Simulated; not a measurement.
Consider the formal exchange of groups at the Si–O bond: `CC[SiH](O)F` + CH₄ → `CC[SiH](C)F` + H₂O.

Gas-phase electronic energies from the program, PBE0-D4/def2-TZVP geometries. CCSD(T)/CBS adds triple-zeta CCSD(T) − MP2 to the extrapolated MP2 energy (def2 sets, frozen cores). This one scheme is used for every species. DFT in def2-TZVPP. B3LYP here is the variant with VWN-RPA as its local correlation; programs differ in this. One conformer a species, not always the lowest.

`CC[SiH](O)F`:

```xyz
12

C    -1.136    1.024   -0.316
C     0.215    0.736    0.336
Si    0.967   -0.876   -0.197
O     0.034   -2.171    0.163
F     2.384   -1.010    0.537
H    -1.540    1.986    0.006
H    -1.871    0.255   -0.068
H    -1.055    1.052   -1.406
H     0.124    0.733    1.429
H     0.933    1.531    0.103
H     1.200   -0.963   -1.654
H    -0.254   -2.297    1.068
```

CH₄:

Z-matrix (Å, degrees):
```
C
H 1 1.090
H 1 1.090 2 109.5
H 1 1.090 2 109.5 3 -120.0
H 1 1.090 2 109.5 3 120.0
```

`CC[SiH](C)F`:

Z-matrix (Å, degrees):
```
C
C 1 1.527
H 1 1.093 2 111.3
H 1 1.093 2 111.6 3 120.1
H 1 1.093 2 111.6 3 -119.9
Si 2 1.864 1 114.4 3 58.5
H 2 1.096 1 110.4 3 -63.1
H 2 1.097 1 110.6 3 -179.6
F 6 1.610 2 108.0 1 -61.1
C 6 1.858 2 113.1 1 58.2
H 6 1.489 2 110.3 1 -177.3
H 10 1.093 6 111.3 2 -58.6
H 10 1.094 6 110.5 2 61.5
H 10 1.092 6 110.8 2 -178.9
```

H₂O:

Z-matrix (Å, degrees):
```
O
H 1 0.960
H 1 0.960 2 105.1
```

```json
{"level": "BHLYP-D4", "ΔE (kJ/mol)": "119.7"}
{"level": "ωB97M-V", "ΔE (kJ/mol)": "112.9"}
{"level": "PBE0", "ΔE (kJ/mol)": "108.7"}
{"level": "B3LYP", "ΔE (kJ/mol)": "119.4"}
{"level": "BHLYP", "ΔE (kJ/mol)": "123.1"}
{"level": "HF/def2-SVP", "ΔE (kJ/mol)": "120.3"}
{"level": "MP2/def2-SVP", "ΔE (kJ/mol)": "114.5"}
{"level": "SCS-MP2/def2-TZVPP", "ΔE (kJ/mol)": "117.0"}
```

Q: What does CCSD(T)/CBS give? (An estimate is asked.)

A: Computed: +110.0 kJ/mol. The listed levels differ from it by 9.7, 2.9, -1.3, 9.4, 13.1, 10.3, 4.5, 7.0 kJ/mol.

Largest T1 diagnostic among the species: 0.011.

In def2-TZVPP, CCSD(T) changes the Hartree–Fock value by −16.0 kJ/mol (the triples alone add −1.5 kJ/mol) and MP2 changes it by −14.9 kJ/mol. Leaving LDA and LC-ωPBE aside and taking each functional with its dispersion term where it has one, the values, not all of them listed here, spread over 17.5 kJ/mol, from revPBE-D4 to BHLYP-D4.

CCSD(T)/CBS has its own doubt, a few kJ/mol and more with outer-core shells, so smaller differences from it don't rank the levels.

Wall times of runs on species here (3 to 14 atoms): revPBE-D4/def2-TZVPP single point (4 runs), 0.2 to 2.1 s each; BHLYP-D4/def2-TZVPP single point (4 runs), 0.25 to 3.2 s each; CCSD(T)/def2-SVP single point (4 runs), 0.15 to 6 s each; B97M-V/def2-TZVPP single point (4 runs), 0.55 to 9 s each; PBE0-D4/def2-TZVP relaxation (4 runs), 0.8 to 27 s each; PBE0-D4/def2-TZVP vibrational analysis (4 runs), 0.8 s to 2.9 min each. They ran on 2 to 4 threads of AMD EPYC 9R45 or Arm Neoverse V1 (where recorded). Some hosts were shared, and the program was a development build.
